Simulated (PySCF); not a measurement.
19F chemical shifts

- shieldings: GIAO PBE0/pcSseg-1
- GFN2-xTB structure
- program: PySCF
- one conformer, averaged over atoms made equivalent by symmetry, fast rotation or ring inversion, no solvent, relativity neglected

Shieldings were converted by a linear fit to measured shifts: 19F: δ = 146.13 − 0.903σ +14.6 on sp3 carbon (rms 6.0 ppm, 223 shifts, 7.0 ppm with the 5 outliers that the fit left out vs CFCl3, solution or neat liquid). Occasional misses reach two or three times the rms, and more in compound classes unlike the fitted ones.

Q: Give the 19F shifts of `FC[SiH2]/C(F)=C\[SiH2]O[SiH3]`, `CC(=O)[Si]([SiH3])([SiH3])C(F)F`.

A: 
| compound | environment | δ (ppm) |
| --- | --- | --- |
| [F:1][CH2:2][SiH2:3]/[C:4]([F:5])=[CH:6]\[SiH2:7][O:8][SiH3:9] | F5: vinylic fluorine | -57.2 |
| [F:1][CH2:2][SiH2:3]/[C:4]([F:5])=[CH:6]\[SiH2:7][O:8][SiH3:9] | F1: fluorine on an sp3 carbon | -273.1 |
| CC(=O)[Si]([SiH3])([SiH3])C(F)F | fluorine of a CF2 group (×2) | -124.7 |

Q: Order these by 19F shift, lowest first.
A. C/C=C/C1=C(F)[SiH2]C=C1Cl
B. O=CC(F)(C=O)C[SiH3]
C. C[SiH2]C(F)(C=O)C=O

A: C (-194.5 ppm, fluorine on an sp3 carbon), B (-161.4 ppm, fluorine on an sp3 carbon), A (-118.4 ppm, vinylic fluorine).

Run times: 5 timed runs behind this (PBE0/pcSseg-1 NMR shielding; inputs of 15 to 19 atoms) took 43 s to 2 min of wall time each (median 49 s), on one thread of Arm Neoverse N1 or Arm Neoverse V2. The hosts were shared with other jobs, which can slow a run.
